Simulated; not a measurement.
Born–Oppenheimer molecular dynamics of AsBF2H4 (8 atoms, charge 0, multiplicity 1). It starts at the highest image of a converged band, a first-order saddle point between two minima.

All numbers below come from RKS B3LYP/def2-SVP.

- ensemble: NVE (velocity Verlet)
- time step: 0.5 fs
- steps asked: 200
- starting velocities drawn for: 100 K
- seed: 11643

Frames 5 fs apart, positions in Å, forces in eV/Å.

Velocities at 30.0 fs (Å/ps):

```
B -12.25 20.84 14.84
H 21.04 -51.17 -46.67
F 3.64 -1.11 -1.85
F 3.50 -3.52 -0.75
H 39.61 -55.42 -50.39
As -0.45 0.07 0.34
H -20.92 -16.61 -17.11
H -9.31 -18.00 -21.31
```

```xyz
8
Properties=species:S:1:pos:R:3:forces:R:3 time_fs=30.0 energy_less_start_eV=-1.164 T=1600
B -0.842 -0.138 -0.208 -1.53 -1.38 0.38
H 0.526 -1.652 -1.483 0.28 0.22 0.18
F -1.396 -1.242 0.365 0.65 0.92 -0.40
F -1.386 0.189 -1.369 0.31 0.25 -0.02
H 0.880 -1.123 -1.045 0.01 -0.42 -0.34
As 0.237 1.091 0.965 0.57 0.34 0.27
H 1.096 -0.008 1.589 -0.16 -0.02 0.03
H 1.335 1.436 -0.037 -0.13 0.08 -0.10
8
Properties=species:S:1:pos:R:3:forces:R:3 time_fs=35.0 energy_less_start_eV=-1.227 T=1682
B -0.921 -0.055 -0.135 -1.41 -2.45 -1.09
H 0.649 -1.897 -1.708 -0.18 -0.23 -0.19
F -1.373 -1.241 0.354 0.38 1.17 -0.05
F -1.367 0.174 -1.372 0.29 0.49 0.52
H 1.087 -1.427 -1.320 0.28 0.16 0.14
As 0.236 1.092 0.967 0.76 0.98 0.45
H 0.986 -0.104 1.514 0.08 -0.12 0.11
H 1.267 1.353 -0.144 -0.21 0.00 0.12
8
Properties=species:S:1:pos:R:3:forces:R:3 time_fs=40.0 energy_less_start_eV=-1.181 T=1623
B -1.029 -0.022 -0.085 0.25 -1.25 -1.75
H 0.776 -2.152 -1.940 0.02 0.03 0.02
F -1.347 -1.226 0.342 -0.53 -0.18 0.62
F -1.344 0.164 -1.369 -0.17 0.63 0.48
H 1.317 -1.740 -1.600 0.00 -0.04 -0.03
As 0.237 1.096 0.970 0.38 0.52 0.78
H 0.887 -0.215 1.458 0.01 0.33 -0.09
H 1.155 1.269 -0.232 0.04 -0.04 -0.03
8
Properties=species:S:1:pos:R:3:forces:R:3 time_fs=45.0 energy_less_start_eV=-0.982 T=1367
B -1.131 -0.016 -0.071 1.91 0.63 -1.06
H 0.907 -2.398 -2.166 0.37 0.20 0.17
F -1.327 -1.214 0.338 -1.19 -1.81 1.04
F -1.323 0.163 -1.360 -0.74 0.64 -0.37
H 1.548 -2.064 -1.891 -0.37 -0.20 -0.16
As 0.239 1.102 0.976 -0.25 0.40 0.27
H 0.797 -0.262 1.389 0.20 0.16 0.02
H 1.047 1.178 -0.321 0.07 -0.02 0.09
8
Properties=species:S:1:pos:R:3:forces:R:3 time_fs=50.0 energy_less_start_eV=-0.819 T=1156
B -1.194 0.000 -0.079 2.43 0.02 0.48
H 1.065 -2.630 -2.381 -0.33 -0.10 -0.09
F -1.321 -1.223 0.346 -1.21 -1.06 0.57
F -1.312 0.169 -1.357 -1.05 0.61 -1.23
H 1.754 -2.402 -2.192 0.33 0.11 0.09
As 0.241 1.109 0.983 -0.53 0.40 -0.33
H 0.754 -0.273 1.326 0.28 -0.11 0.20
H 0.956 1.084 -0.385 0.07 0.14 0.30
8
Properties=species:S:1:pos:R:3:forces:R:3 time_fs=55.0 energy_less_start_eV=-0.797 T=1127
B -1.202 0.014 -0.079 2.18 -1.33 0.66
H 1.218 -2.864 -2.597 0.11 0.02 0.02
F -1.331 -1.244 0.361 -1.01 0.51 -0.11
F -1.313 0.183 -1.367 -1.00 0.41 -0.60
H 1.964 -2.739 -2.491 -0.11 -0.02 -0.02
As 0.241 1.118 0.989 -0.53 -0.18 -0.15
H 0.771 -0.294 1.307 0.05 0.30 0.19
H 0.888 1.023 -0.390 0.31 0.28 0.01
8
Properties=species:S:1:pos:R:3:forces:R:3 time_fs=60.0 energy_less_start_eV=-0.913 T=1278
B -1.164 0.001 -0.067 1.43 -1.47 -0.66
H 1.386 -3.090 -2.807 0.42 0.01 0.01
F -1.353 -1.259 0.376 -0.71 1.08 -0.39
F -1.327 0.203 -1.383 -0.65 0.05 1.05
H 2.159 -3.081 -2.796 -0.42 -0.01 -0.01
As 0.239 1.126 0.995 -0.47 -0.12 -0.26
H 0.807 -0.256 1.335 0.07 0.15 0.22
H 0.888 1.027 -0.386 0.32 0.31 0.04
8
Properties=species:S:1:pos:R:3:forces:R:3 time_fs=65.0 energy_less_start_eV=-1.107 T=1527
B -1.093 -0.042 -0.068 0.55 -0.56 -1.50
H 1.585 -3.318 -3.018 -0.38 0.05 0.04
F -1.385 -1.262 0.385 -0.42 0.71 -0.36
F -1.349 0.222 -1.388 -0.15 -0.33 1.92
H 2.323 -3.423 -3.100 0.38 -0.05 -0.04
As 0.236 1.133 0.999 -0.33 0.04 -0.58
H 0.864 -0.185 1.414 0.20 -0.07 0.18
H 0.961 1.102 -0.366 0.15 0.22 0.34
8
Properties=species:S:1:pos:R:3:forces:R:3 time_fs=70.0 energy_less_start_eV=-1.291 T=1765
B -1.010 -0.098 -0.101 -0.12 0.32 -1.01
H 1.778 -3.547 -3.230 0.17 -0.05 -0.04
F -1.421 -1.256 0.391 -0.14 0.27 -0.33
F -1.373 0.238 -1.369 0.24 -0.53 1.53
H 2.493 -3.764 -3.404 -0.18 0.05 0.04
As 0.232 1.141 1.002 -0.11 -0.48 -0.30
H 0.958 -0.117 1.530 -0.03 0.32 -0.08
H 1.075 1.228 -0.275 0.17 0.11 0.18
8
Properties=species:S:1:pos:R:3:forces:R:3 time_fs=75.0 energy_less_start_eV=-1.335 T=1821
B -0.929 -0.149 -0.154 -0.57 0.31 0.59
H 1.992 -3.778 -3.444 0.31 -0.16 -0.13
F -1.459 -1.246 0.391 0.36 0.37 -0.47
F -1.395 0.248 -1.332 0.26 -0.34 0.22
H 2.642 -4.102 -3.705 -0.31 0.16 0.13
As 0.227 1.147 1.004 0.06 -0.51 -0.40
H 1.051 0.014 1.634 -0.07 0.14 -0.07
H 1.224 1.382 -0.138 -0.03 0.03 0.13
8
Properties=species:S:1:pos:R:3:forces:R:3 time_fs=80.0 energy_less_start_eV=-1.168 T=1606
B -0.861 -0.193 -0.194 -0.92 0.16 1.69
H 2.227 -4.024 -3.670 -0.30 0.22 0.18
F -1.493 -1.231 0.386 0.88 0.40 -0.48
F -1.413 0.253 -1.292 0.20 -0.01 -0.80
H 2.769 -4.426 -3.995 0.30 -0.22 -0.18
As 0.222 1.152 1.004 0.30 -0.22 -0.57
H 1.129 0.175 1.726 -0.04 -0.23 0.10
H 1.361 1.541 0.031 -0.42 -0.10 0.07
8
Properties=species:S:1:pos:R:3:forces:R:3 time_fs=85.0 energy_less_start_eV=-0.943 T=1316
B -0.813 -0.232 -0.201 -1.35 0.80 1.12
H 2.457 -4.266 -3.893 0.15 -0.16 -0.13
F -1.516 -1.212 0.375 1.01 -0.14 -0.05
F -1.428 0.258 -1.260 0.61 0.01 -0.70
H 2.902 -4.753 -4.287 -0.15 0.16 0.13
As 0.219 1.156 1.003 0.38 -0.44 0.16
H 1.186 0.293 1.832 -0.39 -0.12 -0.12
H 1.410 1.680 0.205 -0.27 -0.12 -0.40
```

Of the whole run (100 fs, mean temperature of the second half 1391 K): The conserved energy stayed within 0.037 meV per atom of its start (net change 0.0019 meV per atom), so the integration is sound. The system heated up, since it started high on the potential surface and ran downhill. A run of 0.1 ps of so small a system gives no equilibrium averages. The orbitals stay closed-shell, which can raise the energy where a bond breaks towards radicals; this wasn't checked here.

Time of the run: 6.8 min on 2 threads of Arm Neoverse V1, on a shared host, peak memory 0.2 GiB.
